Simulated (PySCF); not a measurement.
Spinor energies of Mt⁷⁷⁺ (meitnerium, charge +77)

Start: [Ar] 3d10 4s2 4p2; 4p1/2 filled at m_j = -1/2, +1/2. Calculated with PySCF 2.14 in an uncontracted even-tempered set (15 s from 17 bohr⁻², ratio 2.8; 14 p from 22 bohr⁻², ratio 2.8; 8 d from 40 bohr⁻², ratio 2.8; 4 f from 90 bohr⁻², ratio 3): generalised Hartree-Fock with the X2C-1e Hamiltonian and a Gaussian nucleus; one run each with spin-orbit coupling (SO) switched off, then screened by Boettger's factors.

| spinor shell | electrons | ε, spin-free (eV) | ε, screened SO (eV) | weight of nominal j (screened SO) | rms radius, screened SO (bohr) |
| --- | --- | --- | --- | --- | --- |
| 1s1/2 | 2 | -184261.9 | -183982.9 | 1.000 | 0.0114 |
| 2s1/2 | 2 | -41558.3 | -41459.8 | 1.000 | 0.0466 |
| 2p1/2 | 2 | -33278.4 | -40424.5 | 1.000 | 0.0382 |
| 2p3/2 | 4 | -33278.4 | -31117.0 | 1.000 | 0.0502 |
| 3s1/2 | 2 | -14882.6 | -14843.0 | 1.000 | 0.119 |
| 3p1/2 | 2 | -12606.6 | -14385.9 | 1.000 | 0.112 |
| 3p3/2 | 4 | -12606.6 | -12030.4 | 1.000 | 0.134 |
| 3d3/2 | 4 | -11136.9 | -11373.3 | 1.000 | 0.114 |
| 3d5/2 | 6 | -11136.9 | -10946.6 | 1.000 | 0.119 |
| 4s1/2 | 2 | -7202.1 | -7189.3 | 1.000 | 0.248 |
| 4p1/2 | 2 | -6418.3 | -7013.6 | 1.000 | 0.239 |

```csv
quantity,spin-free,screened SO
E (hartree),-37715.18487,-38040.61257
M_J,0,0
⟨J²⟩,2.000,0.000
⟨L²⟩,2.000,1.562
⟨S²⟩,2.000,1.562
```

Breit and QED terms are absent; they matter most for the inner s and p1/2 levels.

Densities and radii are taken from the X2C orbitals without a picture-change correction, which distorts them close to the nucleus.

Without spin-orbit coupling the j labels of p, d and f shells carry no meaning; the spin-free column gives the mean over the occupied spinors of each nl shell.

Of two timed runs behind this, the shorter took 9.1 s of wall time and the longer 16 s, on one thread of Arm Neoverse V1. The hosts were shared, so the times are rough. Work shared with other runs, such as the integrals, isn't counted.
